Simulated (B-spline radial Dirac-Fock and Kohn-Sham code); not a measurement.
What relativity does to the binding energies of Ds¹⁰¹⁺

System: Ds¹⁰¹⁺, [He] 2s2 2p5 (predicted ground configuration).

Both columns are ΔSCF binding energies of the configuration average from a radial finite-basis atomic code: non-relativistic Hartree-Fock with a point nucleus, and Dirac-Fock with a finite nucleus and the Coulomb interaction alone, averaged over the two j levels with weights 2j+1.

| shell | Hartree-Fock (eV) | Dirac-Fock (eV) | shift (eV) | shift (%) |
| --- | --- | --- | --- | --- |
| 1s | 158185.0 | 196170.2 | +37985.22 | +24.01 |
| 2s | 37384.0 | 49000.7 | +11616.71 | +31.07 |
| 2p | 36875.4 | 41454.4 | +4579.05 | +12.42 |

Relativity binds 1s, 2s, 2p more strongly, among those listed most of all 2s in relative terms.

Values without a named source are computed, but for edge energies of neutral atoms, which are taken from tables.
